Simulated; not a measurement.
Isoelectronic series with 72 electrons, each ion in its NIST ground configuration. Calculated with a radial shooting solver on a logarithmic mesh with Libxc functionals: scalar-relativistic Kohn-Sham, r2SCAN, spin-polarised, spherical densities, finite nucleus; open shells are filled with parallel spins first (spin-orbit coupling, left out, can overturn this in heavy ions); meta-GGA in the generalised Kohn-Sham scheme; Fermi nuclear charge, rms radius of each element as measured or else 0.836 A^(1/3) + 0.57 fm. Total energies (hartree) and orbital eigenvalues (eV) (* marks an orbital that is empty in some or all of the ions):

| ion | configuration | E (hartree) | 6s down* | 6s up* | 5d down* | 5d up | 5p down | 5p up |
|---|---|---|---|---|---|---|---|---|
| Ir5+ | [Xe] 4f14 5d4 | -17820.4112 | -49.0549 | -53.7856 | -61.7443 | -66.8671 | -115.9645 | -119.8613 |
| Au7+ | [Xe] 4f14 5d4 | -18997.1812 | -77.2439 | -82.4190 | -99.7346 | -105.3532 | -162.3946 | -166.8823 |
| Bi11+ | [Xe] 4f14 5d4 | -21491.4385 | -146.4482 | -152.4516 | -192.2798 | -198.7974 | -272.3426 | -277.8649 |
| At13+ | [Xe] 4f14 5d4 | -22810.8763 | -187.1993 | -193.5957 | -246.3095 | -253.2535 | -335.4075 | -341.4047 |
| Fr15+ | [Xe] 4f14 5d4 | -24179.5533 | -231.9713 | -238.7502 | -305.3151 | -312.6768 | -403.7158 | -410.1700 |
| Ac17+ | [Xe] 4f14 5d4 | -25599.4832 | -280.7588 | -287.9116 | -369.2053 | -376.9792 | -477.2079 | -484.1057 |
| Pa19+ | [Xe] 4f14 5d4 | -27071.3583 | -333.5661 | -341.0857 | -437.9164 | -446.0988 | -555.8516 | -563.1826 |
| Np21+ | [Xe] 4f14 5d4 | -28596.6817 | -390.4214 | -398.3025 | -511.4012 | -519.9898 | -639.6311 | -647.3871 |
| Am23+ | [Xe] 4f14 5d4 | -30176.3630 | -451.3588 | -459.5969 | -589.6260 | -598.6197 | -728.5444 | -736.7188 |
| Bk25+ | [Xe] 4f14 5d4 | -31814.2453 | -516.4655 | -525.0569 | -672.5627 | -681.9612 | -822.5943 | -831.1821 |
| Es27+ | [Xe] 4f14 5d4 | -33509.9938 | -585.7807 | -594.7228 | -760.1962 | -769.9999 | -921.7995 | -930.7966 |
| Md29+ | [Xe] 4f14 5d4 | -35266.2900 | -659.3957 | -668.6866 | -852.5129 | -862.7228 | -1026.179 | -1035.583 |

Estimate the row of Tl9+ ([Xe] 4f14 5d4).

Answer. E (hartree) -20220.5606; 6s down* -109.7661; 6s up* -115.3635; 5d down* -143.3555; 5d up -149.4339; 5p down -214.6173; 5p up -219.6401.

Run times: 13 timed runs behind this needed 0.19 to 0.22 s of wall time each (median 0.21 s), on one thread (processor not recorded).
